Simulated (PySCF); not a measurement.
C6H6O. Atoms are numbered in the order given.

```xyz
13

C      0.5613    -2.6639     0.0000
C      0.2638    -1.4915     0.0000
C     -0.0618    -0.0783     0.0000
C      1.0990     0.8759     0.0000
O      0.9636     2.0733     0.0000
C     -1.3061     0.4050    -0.7408
C     -1.3061     0.4050     0.7408
H      0.8210    -3.7081     0.0000
H      2.1085     0.3977     0.0000
H     -1.1921     1.3664    -1.2492
H     -1.8772    -0.3611    -1.2709
H     -1.8772    -0.3611     1.2709
H     -1.1921     1.3664     1.2492
```

Coordinates come from a ωB97X-D3(BJ)/def2-SVP optimisation. One conformer was computed; it need not be the lowest.

All values below come from PySCF with r2SCAN/def2-TZVP.

ESP charges are fitted to the potential on shells at 1.4 to 2.0 van der Waals radii. Atomic charges (e):

```csv
atom,IAO,Löwdin,ESP fit,Mulliken,meta-Löwdin
C1,-0.25,-0.09,-0.49,0.00,-0.23
C2,-0.04,-0.08,0.01,-0.14,-0.05
C3,-0.05,-0.23,0.11,-0.01,-0.03
C4,0.27,-0.24,0.31,0.10,0.28
O5,-0.40,0.12,-0.40,-0.31,-0.40
C6,-0.26,-0.15,-0.32,-0.23,-0.20
C7,-0.26,-0.15,-0.32,-0.23,-0.20
H8,0.21,0.13,0.32,0.20,0.18
H9,0.11,0.12,0.05,0.08,0.09
H10,0.17,0.15,0.17,0.14,0.14
H11,0.17,0.14,0.18,0.13,0.14
H12,0.17,0.14,0.18,0.13,0.14
H13,0.17,0.15,0.17,0.14,0.14
```

Question: Give the Mayer and Wiberg (Löwdin basis) orders of the bonds. (The exact figures need the calculation; the answer reports its results.)

Answer: 
| bond | Mayer | Wiberg |
|---|---|---|
| C1–C2 | 2.72 | 2.92 |
| C2–C3 | 1.26 | 1.22 |
| C3–C4 | 0.99 | 1.15 |
| C4–O5 | 2.03 | 2.73 |
| C3–C6 | 0.83 | 1.09 |
| C3–C7 | 0.83 | 1.09 |
| C6–C7 | 1.04 | 1.31 |
| C1–H8 | 0.91 | 0.91 |
| C4–H9 | 0.97 | 0.86 |
| C6–H10 | 0.94 | 0.85 |
| C6–H11 | 0.96 | 0.86 |
| C7–H12 | 0.96 | 0.86 |
| C7–H13 | 0.94 | 0.85 |
